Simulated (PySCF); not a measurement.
Geometries of 3 isomers of C3H8O3SSi, from PySCF, PBE0-D3(BJ)/def2-SVP geometry optimisation, gas phase. One conformer each, no zero-point energy, no frequencies.

Question: Which is lowest in electronic energy at this level?
A.
```xyz
16
angstrom
C     -1.976    0.837    0.435
S     -1.168   -0.738    0.237
O     -0.097   -0.793    1.249
O     -2.208   -1.758    0.227
C     -0.404   -0.703   -1.328
C      0.912   -0.485   -1.541
O      1.876   -0.150   -0.722
Si     2.168    0.351    0.887
H     -2.471    0.785    1.415
H     -2.720    0.961   -0.362
H     -1.226    1.638    0.420
H     -1.050   -0.987   -2.159
H      1.269   -0.598   -2.575
H      3.510    0.978    0.694
H      2.325   -0.779    1.830
H      1.241    1.437    1.305
```
B.
```xyz
16
angstrom
C     -2.514    0.941    0.081
S     -1.681   -0.001    1.382
O     -2.675   -1.003    1.883
C     -0.559   -0.966    0.276
C      0.617   -0.166   -0.197
O      0.537    0.952   -0.653
O      1.782   -0.788   -0.055
Si     3.195    0.071   -0.555
H     -3.260    1.568    0.588
H     -1.776    1.551   -0.456
H     -3.020    0.224   -0.581
H     -0.251   -1.826    0.884
H     -1.160   -1.326   -0.573
H      3.111    0.378   -2.006
H      4.281   -0.904   -0.279
H      3.354    1.295    0.270
```
C.
```xyz
16
angstrom
O     -0.918   -1.451    1.451
S     -1.468   -0.753    0.307
O     -2.114   -1.463   -0.784
O     -2.553    0.315    0.881
C     -0.205    0.330   -0.344
C      0.989   -0.550   -0.806
Si     1.897   -0.054    0.797
C      0.436    1.170    0.789
H     -3.313    0.288    0.280
H     -0.713    0.895   -1.142
H      1.459   -0.111   -1.699
H      0.741   -1.596   -1.035
H      1.955   -1.055    1.894
H      3.250    0.554    0.609
H      0.732    2.158    0.405
H     -0.194    1.321    1.676
```

Answer: B. That is `O=[S@](C)CC(=O)O[SiH3]`, 36.7 kcal/mol below the next.

```tsv
SMILES	atoms numbered as above	E (Eh)	relative (kcal/mol)	relative (kJ/mol)	dipole (D)
C[S@@](=O)CC(=O)O[SiH3]	[CH3:1][S@@:2](=[O:3])[CH2:4][C:5](=[O:6])[O:7][SiH3:8]	-1031.37560	0.0	0.0	3.39
CS(=O)(=O)/C=C\O[SiH3]	[CH3:1][S:2](=[O:3])(=[O:4])/[CH:5]=[CH:6]\[O:7][SiH3:8]	-1031.31714	36.7	153.5	3.78
O=S(=O)(O)C1C[SiH2]C1	[O:1]=[S:2](=[O:3])([OH:4])[CH:5]1[CH2:6][SiH2:7][CH2:8]1	-1031.31277	39.4	165.0	3.62
```

As drawn, the lowest has a C=O bond, a C(=O)–O unit and an Si–O bond, which the highest lacks; the highest has a four-membered ring, an O–H bond and an Si–C bond, which the lowest lacks.

Time and hardware: 3 timed runs behind this (PBE0-D3(BJ)/def2-SVP geometry optimisation; inputs of 16 atoms) took 3 to 9.4 min of wall time each, on one thread of Arm Neoverse N1 or Arm Neoverse V2. The hosts were shared, so the times are rough.
